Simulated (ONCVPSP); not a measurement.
# Building the ONCV potential for hydrogen (H) (PBE, scalar-relativistic).

Input for ONCVPSP 4.0.1:

```
# ATOM AND REFERENCE CONFIGURATION
# atsym  z   nc   nv     iexc    psfile
  H 1.00    0    1        4      upf
#
#   n    l    f
    1    0    1.00
#
# PSEUDOPOTENTIAL AND OPTIMIZATION
# lmax
    1
#
#   l,   rc,      ep,       ncon, nbas, qcut
    0    1.45    0.00    5    8   10.10
    1    1.40    0.43    4    7    6.70
#
# LOCAL POTENTIAL
# lloc, lpopt,  rc(5),   dvloc0
    4    1    1.30    2.00
#
# VANDERBILT-KLEINMAN-BYLANDER PROJECTORs
# l, nproj, debl
    0    2    3.10
    1    2    3.70
#
# MODEL CORE CHARGE
# icmod, fcfact, rcfact
    0    0.00    0.00
#
# LOG DERIVATIVE ANALYSIS
# epsh1, epsh2, depsh
   -2.00    5.00    0.02
#
# OUTPUT GRID
# rlmax, drl
    6.00    0.01
#
# TEST CONFIGURATIONS
# ncnf
    1
# nvcnf
#   n    l    f
    1
    1    0    0.50
#
```

Command:

```bash
oncvpsp.x < H.dat > H.out
```

Output (shortened: citation, most of the input echo, consistency checks and plot data are left out):

```
ONCVPSP  (Optimized Norm-Conservinng Vanderbilt PSeudopotential)
scalar-relativistic version 4.0.1

#   n    l    f        energy (Ha)
    1    0    1.00    -2.3860194E-01

Reference configufation results
  iterations    22
  all-electron total energy (Ha)   -4.58934602D-01

Begin loop to  construct optimized pseudo wave functions
and semi-local pseudopoentials for all angular momenta

   Wellstate for l =  0  n =  3
     eigenvalue =   2.8614
     asymptotic potential =   3.3614
     half-point radius =  2.7898

Calculating optimized projector #   1

 for l=   0

    Fraction of norm inside rc  0.509244
    Optimizing pswf for qcut=  10.09 a_B^-1,  ecut=  50.90 Ha
    Residual kinetic energy error=  2.41D-09 Ha

    Energy error per electron        Cutoff
         Ha          eV             Ha
         0.01000     0.27211        8.50
         0.00100     0.02721       17.32
         0.00010     0.00272       25.73
         0.00001     0.00027       33.11

Calculating optimized projector #   2

 for l=   0

    Fraction of norm inside rc  0.153038
    Optimizing pswf for qcut=  10.09 a_B^-1,  ecut=  50.90 Ha
    Residual kinetic energy error=  1.55D-07 Ha

    Energy error per electron        Cutoff
         Ha          eV             Ha
         0.01000     0.27211       13.25
         0.00100     0.02721       22.43
         0.00010     0.00272       32.04
         0.00001     0.00027       40.19

   Wellstate for l =  1  n =  2
     eigenvalue =   0.4300
     asymptotic potential =   0.9300
     half-point radius =  3.2300

   Wellstate for l =  1  n =  4
     eigenvalue =   4.1300
     asymptotic potential =   4.6300
     half-point radius =  2.8526

Calculating optimized projector #   1

 for l=   1

    Fraction of norm inside rc  0.115061
    Optimizing pswf for qcut=   6.69 a_B^-1,  ecut=  22.40 Ha
    Residual kinetic energy error=  7.36D-07 Ha

    Energy error per electron        Cutoff
         Ha          eV             Ha
         0.01000     0.27211        2.16
         0.00100     0.02721        5.13
         0.00010     0.00272       10.54
         0.00001     0.00027       16.16

Calculating optimized projector #   2

 for l=   1

    Fraction of norm inside rc  0.136430
    Optimizing pswf for qcut=   6.69 a_B^-1,  ecut=  22.40 Ha
    Residual kinetic energy error=  6.25D-05 Ha

    Energy error per electron        Cutoff
         Ha          eV             Ha
         0.01000     0.27211        8.41
         0.00100     0.02721       15.31
         0.00010     0.00272       21.41
         0.00001     0.00027       27.41

Construct Vanderbilt / Kleinmman-Bylander projectors

B matrix Hermiticity error, ll=   0
   1   2   -4.0305E-05

  Orthonormal projector coefficients -3.5657E+00 -8.6950E-01

B matrix Hermiticity error, ll=   1
   1   2   -5.5863E-05

  Orthonormal projector coefficients -1.8079E+00 -3.8544E-01

Pseudoatom total energy   -0.458572

Diagnostic tests using Vanderbilt-Kleinman-Bylander pseudopotentials
  1 or more projectors used as specified by nproj input data

   l    rcore       rmatch      e in        delta e   norm test  slope test

   0   1.4531180   1.4972378  -0.2386019  -0.0000011   1.0000074   1.0000141
   0   1.4531180   1.4972378   2.8613981   0.0000333   1.0000293   1.0000293

   1   1.4018870   1.4444513   0.4300000   0.0000030   1.0000266   1.0000266
   1   1.4018870   1.4444513   4.1300000  -0.0000022   1.0001252   1.0001252

 Testing for bound ghosts
   n   l    E NL Schr. Eq   E Basis Diag.   E Cutoff

   1   0       -0.238603       -0.223080    123.65

 Testing for highly-localized positive-energy ghosts
       l    <radius>/rc     E Basis Diag.   E Cutoff

Test configuration 0

   n   l     f        eae           eps        diff
   1   0  1.0000   -0.23860194   -0.23860303   -1.09D-06

    Total energies and differences
      AE_ref= -4.58934602D-01  AE_tst= -4.58934602D-01  dif=  0.00D+00
      PS_ref= -4.58571662D-01  PS_tst= -4.58571662D-01  dif=  6.66D-15
      PSP excitation error= -6.66D-15

Test configuration 1

   n   l     f        eae           eps        diff
   1   0  0.5000   -0.46601318   -0.46575201    2.61D-04

    Total energies and differences
      AE_ref= -4.58934602D-01  AE_tst= -2.83946893D-01  dif=  1.75D-01
      PS_ref= -4.58571662D-01  PS_tst= -2.83633148D-01  dif=  1.75D-01
      PSP excitation error=  4.92D-05
```

The run took about 1 s on one core of a shared server CPU.
